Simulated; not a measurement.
Question: Successive ionisation energies (eV) of one element, from differences of total energies of ions in their ground configurations, starting at charge 88: 27719, 28120, 28674, 29052, 118609, 120203. Calculated with a radial shooting solver on a logarithmic mesh with Libxc functionals: non-relativistic Kohn-Sham, PBE, spin-polarised, spherical densities, point nucleus; open shells are filled with parallel spins first (spin-orbit coupling, left out, can overturn this in heavy ions); relativity is left out, which matters for an element this heavy. Which element is it?

Answer: Plutonium (Z = 94). The first species listed is Pu88+ in [He] 2s2 2p2, the last Pu93+ in 1s1.

Run times: 6 timed runs behind this took 0.03 to 0.05 s of wall time each (median 0.04 s), on one thread (processor not recorded).
